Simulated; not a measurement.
Gas-phase electronic energies from the program, PBE0-D4/def2-TZVP geometries. CBS: MP2 limit from def2 TZ/QZ plus the TZ coupled-cluster correction, frozen cores. Functionals use def2-TZVPP. For Ge outer-core shells are correlated without core-valence functions, which leaves a few kJ/mol of doubt a bond. Scalar relativity is left out up to krypton. Each species was taken in one conformer, which may not be the lowest.

Consider the cleavage of the Si–Si bond: `NC[SiH2][SiH2]Cl` + `[OH][GeH3]` → `Cl[SiH2][O][GeH3]` + `NC[SiH3]`.

`NC[SiH2][SiH2]Cl`:

```xyz
13

N     0.953    1.169   -1.920
C     0.689    0.052   -1.021
Si   -0.708    0.495    0.167
Si   -0.966   -1.183    1.779
Cl    0.861   -1.477    2.710
H     1.674    0.934   -2.591
H     1.279    1.977   -1.404
H     0.346   -0.804   -1.612
H     1.558   -0.299   -0.443
H    -0.377    1.765    0.875
H    -1.995    0.681   -0.557
H    -1.951   -0.825    2.831
H    -1.366   -2.485    1.184
```

`[OH][GeH3]`:

Cartesian coordinates in Å:
```
O 0.532 0.390 -1.203
Ge -0.185 0.059 0.395
H 0.791 -0.410 -1.665
H -0.523 1.444 0.952
H 0.835 -0.675 1.287
H -1.449 -0.808 0.234
```

`Cl[SiH2][O][GeH3]`:

Z-matrix (Å, degrees):
```
Si
O 1 1.616
Cl 1 2.062 2 110.4
H 1 1.477 2 109.0 3 118.2
H 1 1.481 2 111.6 3 -117.7
Ge 2 1.786 1 134.9 3 41.8
H 6 1.533 2 107.8 1 -77.7
H 6 1.532 2 104.8 1 162.7
H 6 1.536 2 108.2 1 43.2
```

`NC[SiH3]`:

```xyz
10

N     1.211    0.598   -0.684
C     0.496    0.125    0.495
Si   -1.278   -0.319    0.043
H     1.272   -0.129   -1.386
H     2.158    0.871   -0.455
H     0.446    0.938    1.227
H     0.965   -0.727    1.013
H    -1.271   -1.309   -1.071
H    -2.033    0.883   -0.396
H    -1.965   -0.931    1.214
```

CCSD(T)/CBS gives -29.6 kcal/mol.

Problem. Another level gave -31.3 kcal/mol. Which?
A. CAM-B3LYP/def2-TZVPP
B. HF/def2-TZVPP
C. ωB97M-V/def2-TZVPP
D. PBE-QIDH/def2-TZVPP

Solution. A. CAM-B3LYP -31.3, PBE-QIDH -28.8, ωB97M-V -30.3, HF/def2-TZVPP -35.8 kcal/mol.

Largest T1 diagnostic among the species: 0.011.

In def2-TZVPP, CCSD(T) changes the Hartree–Fock value by +5.9 kcal/mol (the triples alone add +0.8 kcal/mol) and MP2 changes it by +4.3 kcal/mol. From r2SCAN to r2SCAN0 (25 % exact exchange), in def2-TZVPP and without D4, ΔE moves by −0.9 kcal/mol.

CCSD(T)/CBS has its own doubt, a few kJ/mol and more with outer-core shells, so smaller differences from it don't rank the levels.

Wall-clock times of runs on species here (6 to 13 atoms): PBE0-D4/def2-TZVPP single point (4 runs), 0.4 to 7.5 s each on 2 to 4 threads; B97M-V/def2-TZVPP single point (4 runs), 1.1 to 16 s each on 2 to 4 threads; wB97M-V/def2-TZVPP single point (4 runs), 1.3 to 25 s each on 2 to 4 threads; CCSD(T)/def2-TZVPP single point (4 runs), 2.5 s to 2.8 min each on 2 to 4 threads, plus one NVIDIA H100 GPU for one of the runs; PBE0-D4/def2-TZVP relaxation (4 runs), 2.2 s to 5.7 min each on 2 to 4 threads; PBE0-D4/def2-TZVP vibrational analysis (4 runs), 11 s to 7.6 min each on 2 to 4 threads. They ran on various Arm Neoverse and Intel Xeon processors (where recorded). Some hosts and some GPUs were shared, so the times are rough. The program was a development build.
